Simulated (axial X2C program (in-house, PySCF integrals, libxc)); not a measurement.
# Worked dissociation energy of RgC⁺: B97-3, 2c

Computed with an in-house all-electron X2C program for linear molecules (integrals from PySCF). Two-component (2c) means X2C with spin–orbit coupling and atomic mean-field two-electron Coulomb terms, the Gaunt term switched off. Basis: Rg dyall-v2z [12s14p11d8f], C dyall-v2z [6s5p1d] (cores contracted in-house); Gaussian nuclei, density fitting, unrestricted open shells. Masses: Rg 282 u (mass number), C 12.000 u.

Molecular state: Ω = 0 (closed shell).

```
E(Rg+) (2M_J = 6) : -46186.391622 hartree
E(C) (2M_J = 2)   : -37.862937 hartree
E(RgC⁺) at Re     : -46224.459946 hartree
ωe                : 1060.5 cm⁻¹
ωexe              : 4.64 cm⁻¹
```

Work out De and D0.

De = -46186.391622 + (-37.862937) − (-46224.459946) = 0.20539 hartree = 5.589 eV. The zero-point energy is ωe/2 − ωexe/4 = 529 cm⁻¹ = 0.066 eV, so D0 = 5.523 eV.

The state is a single determinant with fixed occupations, the lowest that a limited PBE0 search found. The closed shell is kept restricted, so the energy runs too high when the bond is stretched far. Dissociation energies refer to the lowest single-determinant-based atoms at the same level and basis. A 2c atom that is not at its ground J level misses part of its spin–orbit lowering, and De is too large by that part (0.04 eV or less for light atoms). This holds for B97-3. Without a current term, density functionals place determinants with orbital angular momentum somewhat too high.

Each atomic determinant is the lowest at this level and need not be a pure J level. Totals compare only within one Hamiltonian and basis.

Cost: the calculation behind this (2 atoms in its input) needed 8.5 s on one thread of Arm Neoverse N1. The host was shared, so the time is rough.
